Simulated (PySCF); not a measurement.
Compound: W(CO)6, C6O6W (singlet state).
Bonds: W1–C2, W1–C4, W1–C6, W1–C8, W1–C10, W1–C12, C2–O3, C4–O5, C6–O7, C8–O9, C10–O11, C12–O13.

Computed, not measured: PySCF 2.14.0, PBE0-D3(BJ)/def2-SVP geometry optimisation, gas phase, def2 core potentials past Kr.

Q: Give the optimised bond lengths and angles.

A: 
```
                  bond  length (Å)
W1–C2 and 5 like bonds       2.072
C2–O3 and 5 like bonds       1.142
```

Bonds in one row agree within 0.01 Å and their mean is given. A selection of angles:
```
   angle  degrees
C2–W1–C4    179.9
C2–W1–C6     90.2
W1–C2–O3    180.0
```

All 6 C–W bonds measure 2.072 Å. All 6 C–O bonds measure 1.142 Å. W1 (tungsten bonded to 6 C) is octahedral (the three widest angles are 180.0°, 179.9° and 179.9°, the others run from 89.8° to 90.2°).

Point group: Oh (every atom within 0.08 Å of its image). Stationary, but not proved a minimum.

The run took 50 s wall, 2.2 min CPU on 2 threads, AMD EPYC 9R45 (x86_64), shared host, and the process peaked at 1.1 GiB of memory. That covers the optimisation of the geometry.
